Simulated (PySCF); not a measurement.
Ligand series Mo(CO)5L. All species are isolated molecules in the gas phase. One relaxed conformer stands for each flexible species; it need not be the lowest. Multiplicities are imposed; where one is given, others were not computed. Strings in code marks are SMILES.

The numbers are results of PBE-D3(BJ)/def2-TZVP // BP86-D3(BJ)/def2-SVP (PySCF), not measurements. All candidates: neutral, multiplicity 1. 

```
Quantity         Result
-------------  --------
HOMO           -5.65 eV
LUMO           -3.31 eV
HOMO–LUMO gap   2.34 eV
```

**Question.** Identify which member has these values.
(A) [Mo(CO)5(CNCH3)]
(B) [Mo(CO)5(H2S)]
(C) [Mo(CO)5(H2O)]
(D) [Mo(CO)5(CS)]

**Answer.** C, [Mo(CO)5(H2O)]. The others give [Mo(CO)5(H2S)]: -5.79 eV, -2.98 eV, 2.81 eV; [Mo(CO)5(CNCH3)]: -5.72 eV, -2.38 eV, 3.34 eV; [Mo(CO)5(CS)]: -6.29 eV, -3.31 eV, 2.98 eV
